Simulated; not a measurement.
Q: The francium ion Fr12+ is in [Xe] 4f14 5d7. All-electron calculation, scalar-relativistic Kohn-Sham, r2SCAN, spin-polarised, spherical densities, finite nucleus; meta-GGA in the generalised Kohn-Sham scheme; Fermi nuclear charge, rms radius of each element as measured or else 0.836 A^(1/3) + 0.57 fm. Program: a radial shooting solver on a logarithmic mesh with Libxc functionals. Open shells are filled with parallel spins first. One electron is removed from 5s, 4f, 5p, 5d in turn, with full relaxation. Which removal costs least, and what does each cost?

A: 5d 247.28 eV; 5p 342.36 eV; 5s 425.04 eV; 4f 463.07 eV. The 5d electron leaves first.

Timing: 5 timed runs behind this needed 0.24 to 0.25 s of wall time each (median 0.24 s), on one thread (processor not recorded).
